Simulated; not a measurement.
NiI2(THF)2 (C8H16I2NiO2) was relaxed with r2SCAN-D4 (def2-SVP) in these states: charge -1 doublet, neutral singlet, neutral triplet. The geometries follow in no particular order.

In the def2 sets I takes a core potential; there is no spin–orbit coupling.

A:

```xyz
29

Ni    0.5137   -1.4013   -0.4019
I    -1.2562   -2.6778   -1.6866
I     2.8842   -1.7778    0.4046
O    -0.4909   -0.6697    1.1719
C    -0.6175   -1.6177    2.2712
C    -1.9569   -1.2903    2.9116
C    -2.7752   -0.8085    1.7112
C    -1.7549    0.0156    0.9491
H     0.2586   -1.4895    2.9230
H    -0.6043   -2.6359    1.8434
H    -2.3958   -2.1633    3.4168
H    -1.8461   -0.4839    3.6563
H    -3.0943   -1.6642    1.0931
H    -3.6654   -0.2255    1.9909
H    -1.9223    0.0593   -0.1368
H    -1.6558    1.0384    1.3546
O     0.5860    0.4206   -1.2371
C     1.0530    0.4089   -2.6172
C     1.7875    1.7286   -2.7879
C     2.3577    1.9596   -1.3863
C     1.2074    1.5130   -0.5039
H     0.1745    0.2730   -3.2642
H     1.7290   -0.4562   -2.7391
H     2.5593    1.6730   -3.5697
H     1.0835    2.5338   -3.0588
H     3.2304    1.3081   -1.2129
H     2.6546    3.0023   -1.1982
H     1.5098    1.1237    0.4790
H     0.4465    2.3035   -0.3761
```

B:

```xyz
29

Ni   -1.1862    0.2331    1.2618
I    -2.6338    2.1441    1.8823
I    -2.0217   -1.2259    3.0803
O    -0.2468    1.3052   -0.0757
C     0.5907    2.4363    0.2655
C     0.8163    3.1367   -1.0633
C    -0.5402    2.9414   -1.7456
C    -0.9077    1.5181   -1.3495
H     1.5014    2.0393    0.7391
H     0.0461    3.0732    0.9836
H     1.0886    4.1948   -0.9338
H     1.6190    2.6412   -1.6361
H    -1.2780    3.6438   -1.3241
H    -0.5088    3.0802   -2.8365
H    -1.9891    1.3703   -1.2053
H    -0.5176    0.7613   -2.0529
O    -0.1447   -1.2279    0.4864
C    -0.7501   -2.4071   -0.0975
C     0.4072   -3.3810   -0.2354
C     1.2179   -3.0726    1.0263
C     1.1181   -1.5567    1.1208
H    -1.2131   -2.1018   -1.0481
H    -1.5272   -2.7809    0.5912
H     0.0663   -4.4258   -0.2877
H     0.9959   -3.1639   -1.1431
H     0.7343   -3.5295    1.9052
H     2.2593   -3.4239    0.9778
H     1.0902   -1.1845    2.1563
H     1.9138   -1.0373    0.5580
```

C:

```xyz
29

Ni   -1.614   -0.639    1.069
I    -2.003   -3.070    0.526
I    -2.087    1.405    2.460
O    -0.898    0.131   -0.726
C    -2.044    0.737   -1.353
C    -1.808    0.574   -2.848
C    -1.074   -0.768   -2.891
C    -0.161   -0.665   -1.678
H    -2.117    1.776   -0.998
H    -2.946    0.190   -1.019
H    -2.748    0.584   -3.424
H    -1.160    1.382   -3.233
H    -1.789   -1.595   -2.738
H    -0.523   -0.945   -3.828
H     0.051   -1.639   -1.210
H     0.791   -0.149   -1.894
O     2.193   -0.004    0.443
C     1.621   -0.999    1.283
C     1.635   -0.430    2.718
C     1.934    1.069    2.503
C     1.741    1.227    0.994
H     2.190   -1.934    1.150
H     0.559   -1.189    0.992
H     0.644   -0.578    3.177
H     2.394   -0.911    3.356
H     1.249    1.718    3.072
H     2.974    1.309    2.785
H     0.667    1.371    0.769
H     2.329    2.043    0.542
```

Question: Judge from the bond lengths which geometry belongs to which state (an estimate).

Answer: A is the neutral triplet (Ni1–O17 2.005 Å, Ni1–O4 2.005 Å, Ni1–I2 2.532 Å); B is the neutral singlet (Ni1–O17 1.955 Å, Ni1–O4 1.955 Å, Ni1–I2 2.476 Å); C is the charge -1 doublet (Ni1–O17 3.909 Å, Ni1–O4 2.079 Å, Ni1–I2 2.522 Å).

The restricted singlet is unstable towards broken spin symmetry in Hartree–Fock (as tested in another run); at r2SCAN-D4/def2-SVP this wasn't settled. At r2SCAN-D4/def2-SVP the highest occupied level of the relaxed charge -1 doublet lies above zero (up to 1.06 eV). By energy differences its removal costs 1.90 eV (each at its own geometry, to the charge 0 triplet, at PBE0-D4/def2-TZVP). At PBE0-D4/def2-TZVP a triplet lies 0.96 eV below the neutral singlet. The charge -1 doublet has come apart into loosely held pieces.

Timing: 3 timed runs behind this (r2SCAN-D4/def2-SVP relaxation; inputs of 29 atoms) took 97 s to 3.7 min of wall time each, on one NVIDIA H100 GPU, with 2 threads of AMD EPYC 7R13. Launch command: `dft run in.yaml --threads 2 --pin off --events-out ev --progress --plain --max-ram 32768MiB --backend cuda --devices 0, --max-vram 18GiB`. The hosts and some GPUs were shared, so the times are rough. The program was a development build.
